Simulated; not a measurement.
`C[SiH2][Zn][F]` + dimethylamine → `C[N](C)[Zn][F]` + `C[SiH3]` at 298.15 K and 1 bar (cleavage of the Zn–Si bond).

Gas-phase electronic energies from the program, PBE0-D4/def2-TZVP geometries. CCSD(T)/CBS is the MP2 limit (def2-TZVPP, def2-QZVPP) plus CCSD(T) − MP2 in def2-TZVPP, frozen cores. This one scheme is used for every species. Scalar relativity is left out up to krypton. One conformer a species, not always the lowest.

```json
{"species": "`C[SiH2][Zn][F]`", "CCSD(T)/CBS energy (Eh)": "-2208.36076", "H − E (kJ/mol)": "167.4", "S (J/(mol·K))": "349.1"}
{"species": "`CNC`", "CCSD(T)/CBS energy (Eh)": "-135.00321", "H − E (kJ/mol)": "256.9", "S (J/(mol·K))": "271.4"}
{"species": "`C[N](C)[Zn][F]`", "CCSD(T)/CBS energy (Eh)": "-2012.61126", "H − E (kJ/mol)": "240.1", "S (J/(mol·K))": "363.5"}
{"species": "`C[SiH3]`", "CCSD(T)/CBS energy (Eh)": "-330.73916", "H − E (kJ/mol)": "173.3", "S (J/(mol·K))": "255.5"}
```

H − E and S are ideal-gas, rigid-rotor, harmonic terms from PBE0-D4/def2-TZVP, for one conformer and one mirror image of each species. 1 Eh = 2625.50 kJ/mol, R = 8.31446 J/(mol·K).

**Question.** By hand: ΔE, ΔH, ΔS and ΔG.

**Answer.** ΔE = (-2012.61126) + (-330.73916) − (-2208.36076) − (-135.00321) = 0.01355 Eh = 35.6 kJ/mol. Δ(H − E) = 240.1 + 173.3 − 167.4 − 256.9 = -10.9, so ΔH = 24.7 kJ/mol. ΔS = 363.5 + 255.5 − 349.1 − 271.4 = -1.5 J/(mol·K). ΔG = 24.7 − 298.15 × (-1.5)/1000 = 25.1 kJ/mol.

**Question.** By hand: the equilibrium constant, and the temperature at which ΔG would vanish if ΔH and ΔS stayed fixed.

**Answer.** log₁₀ K = −ΔG/(RT ln 10) = -4.4. ΔH and −TΔS have one sign here, so there is no such temperature. One of them is within its doubt of zero, so this could turn.

The number of gas molecules stays the same, so ΔS is small and ΔH decides. A doubt of 5 kJ/mol in ΔE shifts log₁₀ K by 0.9 here. Other conformers and mirror images would add mixing entropy, several J/(mol·K) or more a flexible species. Modes under 60 cm⁻¹, often nearly free rotors, make the harmonic entropy too high. These are equilibria of isolated gas molecules and say nothing of rates. Largest T1 diagnostic: 0.015 (customary marks: 0.02 for closed shells, 0.045 for open ones).

Wall times of runs on species here (8 to 11 atoms): PBE0-D4/def2-TZVPP single point (4 runs), 0.7 to 6 s each on 2 to 4 threads; PBE0-D4/def2-TZVP relaxation (4 runs), 2.9 to 53 s each on 2 to 4 threads; MP2/def2-QZVPP single point, 12 s on 2 threads; CCSD(T)/def2-TZVPP single point (2 runs), 3.9 to 26 s each on 2 to 4 threads; PBE0-D4/def2-TZVP vibrational analysis (4 runs), 18 s to 3.8 min each on 2 to 4 threads. They ran on various AMD EPYC and Arm Neoverse processors (where recorded). Some hosts were shared, and the program was a development build.
